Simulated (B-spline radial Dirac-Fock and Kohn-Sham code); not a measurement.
# Photoelectron lines of Ra⁶⁺ at 9870 eV

System: radium as Ra⁶⁺ in the configuration [Xe] 4f14 5d10 6s2 6p2.

Input of the calculation (task.json; shells as n, l, electrons):

```json
{"items": [{
  "Z": 88,
  "q": 6,
  "cfg": [[1, 0, 2], [2, 0, 2], [2, 1, 6], [3, 0, 2], [3, 1, 6], [3, 2, 10], [4, 0, 2], [4, 1, 6], [4, 2, 10], [4, 3, 14], [5, 0, 2], [5, 1, 6], [5, 2, 10], [6, 0, 2], [6, 1, 2]],
  "A": 226,
  "rrms": 5.7211,
  "do": ["binding", "quiet", "photo", "scan"],
  "hv": [51.0, 97.1, 342.0, 408.0, 801.0, 821.0, 829.0, 907.0, 1170.0, 2480.0, 2910.0, 3140.0, 3520.0, 4120.0, 4600.0, 7220.0, 7460.0, 9640.0, 9700.0, 9870.0, 15700.0, 19300.0, 40200.0, 103000.0]
}]}
```

Launch: `python xray_run.py task.json out`

Model: Dirac-Hartree-Slater photoionisation with all multipoles and Dirac-Fock thresholds. Program: a radial finite-basis atomic code. The asymmetry parameter β is from the dipole term alone. Kinetic energies are from the vacuum level. Open shells are spread statistically over j, without multiplet splitting.

| subshell | electrons | binding (eV) | kinetic (eV) | σ (kb) | β |
| --- | --- | --- | --- | --- | --- |
| 3s | 2 | 4906.3 | 4963.7 | 5.10 | 1.86 |
| 3p1/2 | 2 | 4566.8 | 5303.2 | 7.22 | 1.59 |
| 3p3/2 | 4 | 3868.5 | 6001.5 | ? | ? |
| 3d3/2 | 4 | 3327.3 | 6542.7 | 8.92 | 1.31 |
| 3d5/2 | 6 | 3184.6 | 6685.4 | 11.4 | 1.20 |
| 4s | 2 | 1291.8 | 8578.2 | 1.51 | 1.88 |
| 4p1/2 | 2 | 1140.6 | 8729.4 | 1.87 | 1.65 |
| 4p3/2 | 4 | 961.3 | 8908.7 | 3.23 | 1.76 |
| 4d3/2 | 4 | 717.8 | 9152.2 | 1.90 | 1.35 |
| 4d5/2 | 6 | 684.5 | 9185.5 | 2.43 | 1.19 |
| 4f5/2 | 6 | 363.4 | 9506.6 | 0.289 | 0.80 |
| 4f7/2 | 8 | 355.5 | 9514.5 | 0.348 | 0.77 |
| 5s | 2 | 332.5 | 9537.5 | 0.378 | 1.88 |
| 5p1/2 | 2 | 274.0 | 9596.0 | 0.426 | 1.66 |
| 5p3/2 | 4 | 234.8 | 9635.2 | 0.716 | 1.77 |
| 5d3/2 | 4 | 146.6 | 9723.4 | 0.335 | 1.35 |
| 5d5/2 | 6 | 140.9 | 9729.1 | 0.425 | 1.18 |
| 6s | 2 | 99.64 | 9770.4 | 0.0843 | 1.88 |
| 6p1/2 | 0.67 | 83.68 | 9786.3 | 0.0288 | 1.66 |
| 6p3/2 | 1.33 | 75.95 | 9794.1 | 0.0488 | 1.77 |

Problem. What are σ and β for 3p3/2?

Solution. σ = 13.1 kb, the largest of all subshells and 22 % of the total, and β = 1.69.

Run: 11 s of CPU time on 1 thread of Intel(R) Xeon(R) Platinum 8488C (shared host), peak memory 0.45 GiB.
